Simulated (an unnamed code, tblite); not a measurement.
Spin states of [FeCp(CO)2(N2)]+ (C₇H₅FeN₂O₂⁺), formally d⁶, each relaxed with PBE-D4/def2-SVP in the unnamed code. Electronic energies in the gas phase.

The xTB rows come from tblite. LC-ωPBE has ω = 0.4 bohr⁻¹. Correlated methods freeze 16 core orbitals; core or outer-core shells of Fe are correlated, in sets that lack core-valence functions. Single mean-field runs in def2-TZVP are fitted with def2-universal-jkfit.

Singlet geometry:

Cartesian coordinates in Å:
```
Fe -0.488 -0.278 0.095
C 1.526 -0.499 -0.523
C 1.498 0.049 0.804
C 0.778 1.281 0.782
C 0.354 1.512 -0.580
C 0.827 0.421 -1.380
H 2.010 -1.434 -0.830
H 1.923 -0.424 1.699
H 0.589 1.937 1.641
H -0.210 2.380 -0.947
H 0.678 0.311 -2.463
C -1.312 -1.209 -1.198
O -1.824 -1.786 -2.051
C -1.986 0.588 0.575
O -2.931 1.174 0.867
N -0.674 -1.612 1.366
N -0.757 -2.414 2.143
```

Triplet geometry:

Cartesian coordinates in Å:
```
Fe -0.1064 -0.3658 0.4528
C 0.0648 1.6622 -0.3088
C -0.9581 0.9779 -1.0210
C -0.3423 -0.1576 -1.6523
C 1.0937 -0.0823 -1.4391
C 1.3395 1.0188 -0.6011
H -0.0622 2.5629 0.3074
H -2.0233 1.2405 -1.0504
H -0.8512 -0.8985 -2.2844
H 1.8384 -0.7903 -1.8250
H 2.3164 1.3375 -0.2137
C 0.9271 -0.2769 1.9897
O 1.6099 -0.2499 2.9112
C 0.0785 -2.1926 0.4764
O 0.2258 -3.3314 0.4836
N -2.0928 -0.2400 1.6107
N -3.0578 -0.2143 2.1640
```

Run but left out: HF/STO-3G (triplet: ⟨S²⟩ 3.55, where a pure state has 2.00).

Only these spin states were relaxed. A quintet, which d6 allows, wasn't run and may lie lower.

```
               level  triplet − singlet (kcal/mol)  lowest of these                                                                            remarks
r2SCANh-D4/def2-TZVP                          25.7          singlet                                                                                  –
   PBE0-D4/def2-TZVP                          22.0          singlet                                                                                  –
   LC-ωPBE/def2-TZVP                          24.5          singlet                                                                                  –
  PBE-QIDH/def2-TZVP                          29.8          singlet  spin-contaminated (⟨S²⟩ 2.13) (triplet), test for broken spin undecided (singlet)
   RPA@PBE/def2-TZVP                          26.2          singlet                                                                                  –
```

(1) Estimate the rows for GFN1-xTB, GFN2-xTB, PBE-D4/def2-TZVP, r2SCAN-D4/def2-TZVP.

(2) How do the metal–ligand distances follow the spin state?

Answers

(1) 
```tsv
level	triplet − singlet (kcal/mol)	lowest of these
GFN1-xTB	41.6	singlet
GFN2-xTB	48.9	singlet
PBE-D4/def2-TZVP	38.8	singlet
r2SCAN-D4/def2-TZVP	32.2	singlet
```

The xTB methods have no spin-polarisation term.

(2) 
```
  state  donor atoms  mean metal–ligand distance (Å)  range (Å)  Mulliken spin on the metal (PBE0)
singlet            8                           2.000  1.79–2.13                                  0
triplet            8                           2.123  1.84–2.30                               2.14
```

⟨S²⟩ at PBE0-D4/def2-TZVP: singlet 0.00 (pure 0.00), triplet 2.08 (pure 2.00).

Timing: timed runs behind this (inputs of 17 atoms), on AMD EPYC 7R13, plus one NVIDIA H100 GPU. Of these: PBE-D4/def2-TZVP single point in the unnamed code (2 runs), 2.6 to 3.6 s each on one NVIDIA H100 GPU, with 2 threads; PBE0-D4/def2-TZVP single point in the unnamed code (2 runs), 2.8 to 4 s each on one NVIDIA H100 GPU, with 2 threads; r2SCANh-D4/def2-TZVP single point in the unnamed code (2 runs), 2.4 to 7 s each on one NVIDIA H100 GPU, with 2 threads; LC-wPBE/def2-TZVP single point in the unnamed code (2 runs), 2.4 to 9 s each on one NVIDIA H100 GPU, with 2 threads; PBE-D4/def2-SVP relaxation in the unnamed code (2 runs), 16 to 21 s each on one NVIDIA H100 GPU, with 2 threads. The times give a sense of scale, and aren't a controlled comparison. The hosts and some GPUs were shared with other jobs. The unnamed code was a development build.
